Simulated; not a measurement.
Cu(AsH3)(SMe) (CH6AsCuS). Total charge 0; singlet. Geometry PBE0-D4/def2-SVP, basis def2-TZVP.

```xyz
10

Cu    0.550    0.149   -0.527
As   -0.519    1.620   -1.925
H    -1.796    1.222   -2.629
H     0.208    2.142   -3.143
H    -1.003    2.957   -1.412
S     1.637   -1.222    0.719
C     0.414   -1.638    2.013
H     0.107   -0.759    2.599
H     0.888   -2.351    2.704
H    -0.486   -2.120    1.601
```

```tsv
run	HOMO (eV)	LUMO (eV)
A	-4.42	-1.45
B	-7.61	1.81
C	-5.06	-1.05
D	-7.49	1.16
E	-5.25	-0.83
F	-6.16	0.00
```

B3LYP takes the VWN-RPA correlation.

**Question.** The runs used B3LYP, BHLYP, HF, PBE0, r2SCAN, ωB97X-V. Estimate which is which.

**Answer.** A r2SCAN (0 % exact exchange); B HF (100 % exact exchange); C B3LYP (20 % exact exchange); D ωB97X-V (range-separated); E PBE0 (25 % exact exchange); F BHLYP (50 % exact exchange). Exact exchange lowers occupied and raises empty levels; among semilocal functionals meta-GGAs tend to open the gap a little, and such runs are hard to tell apart. The gap grows from 2.97 eV (r2SCAN) to 9.42 eV (HF).

Cost: 6 timed runs behind this (inputs of 10 atoms) took 2.5 to 9.5 s of wall time each (median 4.4 s), on 4 threads of Arm Neoverse V1. Among them: PBE0-D4/def2-TZVP single point, 5.5 s; wB97X-V/def2-TZVP single point, 9.5 s. This isn't a like-for-like benchmark. The hosts were shared, and the program was a development build.
